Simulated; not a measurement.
Gas-phase electronic energies from the program, PBE0-D4/def2-TZVP geometries. CCSD(T)/CBS adds triple-zeta CCSD(T) − MP2 to the extrapolated MP2 energy (def2 sets, frozen cores). This one scheme is used for every species. Functionals use def2-TZVPP. Each species was taken in one conformer, which may not be the lowest.

Consider the substitution at a C–Si bond: `C[SiH2]C#N` + `OC(O)O` → `N#COC(O)O` + `C[SiH3]`.

```csv
level,ΔE (kJ/mol)
PBE-D4,105.6
revPBE-D4,104.3
B2PLYP,125.0
PBE-QIDH,125.4
MP2/def2-SVP,116.5
CCSD(T)/def2-SVP,113.0
MP2/def2-TZVPP,135.3
CCSD(T)/def2-TZVPP,131.1
```

(1) What does CCSD(T)/CBS give? (Best estimate.)

Largest T1 diagnostic among the species: 0.014.

## Answers

(1) Computed: +137.3 kJ/mol. The listed levels differ from it by -31.7, -33.0, -12.3, -11.9, -20.8, -24.3, -2.0, -6.2 kJ/mol.

From r2SCAN to r2SCAN0 (25 % exact exchange), in def2-TZVPP and without D4, ΔE moves by +6.6 kJ/mol. Leaving LDA and LC-ωPBE aside and taking each functional with its dispersion term where it has one, the values, not all of them listed here, spread over 22.4 kJ/mol, from revPBE-D4 to ωB97M-V. LDA lies −10.2 kJ/mol from PBE without D4. At CCSD(T), def2-SVP lies −24.3 kJ/mol from the extrapolated value and def2-TZVPP −6.1 kJ/mol.

CCSD(T)/CBS has its own doubt, a few kJ/mol and more with outer-core shells, so smaller differences from it don't rank the levels.

Wall times of runs on species here (8 to 9 atoms): revPBE-D4/def2-TZVPP single point (4 runs), 0.65 to 1.7 s each; PBE0-D4/def2-TZVPP single point (4 runs), 0.7 to 2.2 s each; wB97M-V/def2-TZVPP single point (4 runs), 2.7 to 8.5 s each; PBE0-D4/def2-TZVP vibrational analysis (4 runs), 18 to 89 s each. They ran on 2 to 4 threads of AMD EPYC 7R13 or Arm Neoverse V2 (where recorded). Some hosts were shared, and the program was a development build.
